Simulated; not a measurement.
Reaction (ligand exchange at the Al–N bond): `[NH2][Al]([F])[Br]` + CH₃OH → `C[O][Al]([F])[Br]` + NH₃

Calculated with an electronic-structure code (gas phase, PBE0-D4/def2-TZVP geometries, no zero-point term in ΔE). CBS: MP2 limit from def2 TZ/QZ plus the TZ coupled-cluster correction, frozen cores. This one scheme is used for every species. Functionals use def2-TZVPP. For Br outer-core shells are correlated without core-valence functions, which leaves a few kJ/mol of doubt a bond. Scalar relativity is left out up to krypton. Each species was taken in one conformer, which may not be the lowest.

`[NH2][Al]([F])[Br]`:

Z-matrix (Å, degrees):
```
N
Al 1 1.746
H 1 1.007 2 124.6
H 1 1.006 2 124.3 3 180.0
F 2 1.642 1 119.7 3 0.0
Br 2 2.237 1 121.2 3 180.0
```

CH₃OH:

Cartesian coordinates in Å:
```
C -0.125 0.209 0.260
O 0.342 -0.118 -1.028
H -0.348 1.276 0.258
H 0.626 0.020 1.038
H -1.043 -0.331 0.522
H 0.548 -1.055 -1.049
```

`C[O][Al]([F])[Br]`:

Cartesian coordinates in Å:
```
C 0.301 -1.258 0.219
O 0.131 0.057 0.673
Al -0.307 1.514 0.002
F -0.372 2.841 0.955
Br -0.808 1.711 -2.166
H 0.090 -1.360 -0.851
H -0.367 -1.926 0.768
H 1.331 -1.580 0.400
```

NH₃:

Z-matrix (Å, degrees):
```
N
H 1 1.013
H 1 1.013 2 107.1
H 1 1.013 2 107.1 3 -114.5
```

```csv
level,ΔE (kJ/mol)
BLYP-D4,-40.0
r2SCANh-D4,-37.8
ωB97X-V,-37.0
r2SCANh,-37.2
```

(1) What does CCSD(T)/CBS give? (Best estimate.)

Largest T1 diagnostic among the species: 0.010.

Answers

(1) Computed: -37.9 kJ/mol. The listed levels differ from it by -2.1, 0.1, 0.9, 0.7 kJ/mol.

Leaving LDA and LC-ωPBE aside and taking each functional with its dispersion term where it has one, the values, not all of them listed here, spread over 5.4 kJ/mol, from BHLYP-D4 to HSE06-D4.

CCSD(T)/CBS has its own doubt, a few kJ/mol and more with outer-core shells, so smaller differences from it don't rank the levels.

Wall-clock times of runs on species here (4 to 8 atoms): LC-wPBE/def2-TZVPP single point, 0.75 s on 2 threads; BHLYP-D4/def2-TZVPP single point (4 runs), 0.97 to 3.4 s each on 2 to 4 threads; wB97X-V/def2-TZVPP single point (4 runs), 1.9 to 8 s each on 2 to 4 threads; PBE0-D4/def2-TZVP vibrational analysis (4 runs), 7.5 s to 2.2 min each on 2 to 4 threads. The processor was AMD EPYC 7R13 (where recorded). Some hosts were shared, and the program was a development build.
